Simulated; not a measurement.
Program: an electronic-structure code. Geometries: PBE0-D4/def2-TZVP. ΔE: electronic, gas phase. CCSD(T)/CBS adds triple-zeta CCSD(T) − MP2 to the extrapolated MP2 energy (def2 sets, frozen cores). This one scheme is used for every species. Functionals use def2-TZVPP. One conformer a species, not always the lowest.

Reaction (alkene loss): `CCOc1ccccc1` → `Oc1ccccc1` + `C=C`

**Question.** Is it downhill or uphill in electronic energy at CCSD(T)/CBS, and by how much? (Best estimate.)

**Answer.** The calculation gave: Uphill: ΔE = +75.4 kJ/mol.

**Question.** What do these levels give: ωB97M-V, r2SCANh, CAM-B3LYP, HF/def2-SVP, HF/def2-TZVPP, CCSD/CBS(def2)? (An estimate is asked.)

**Answer.** The program gave: ωB97M-V 80.7, r2SCANh 85.3, CAM-B3LYP 75.8, HF/def2-SVP 72.7, HF/def2-TZVPP 55.7, CCSD/CBS(def2) 73.7 kJ/mol.

Largest T1 diagnostic among the species: 0.011.

From BLYP to BHLYP (50 % exact exchange), in def2-TZVPP and without D4, ΔE moves by +27.4 kJ/mol. Leaving LDA and LC-ωPBE aside and taking each functional with its dispersion term where it has one, the values, not all of them listed here, spread over 28.0 kJ/mol, from BLYP-D4 to PBE-QIDH. LDA lies +47.2 kJ/mol from PBE without D4. The D4 term adds +15.0 kJ/mol with B3LYP and +8.7 kJ/mol with PBE0; it sums over pairs of atoms, weighted by their polarisabilities, and B3LYP, whose exchange is more repulsive, gets the larger term.

B3LYP here is the variant with VWN-RPA as its local correlation; programs differ in this.

Wall-clock times of runs on species here (6 to 19 atoms): PBE0-D4/def2-TZVPP single point (3 runs), 0.5 to 6 s each on 2 threads, plus one NVIDIA H100 GPU for 2 of the runs; PBE0-D4/def2-TZVP vibrational analysis (2 runs), 12 to 74 s each on 2 threads, plus one NVIDIA H100 GPU for one of the runs. The processor was AMD EPYC 7R13. The hosts and some GPUs were shared, so the times are rough. The program was a development build.
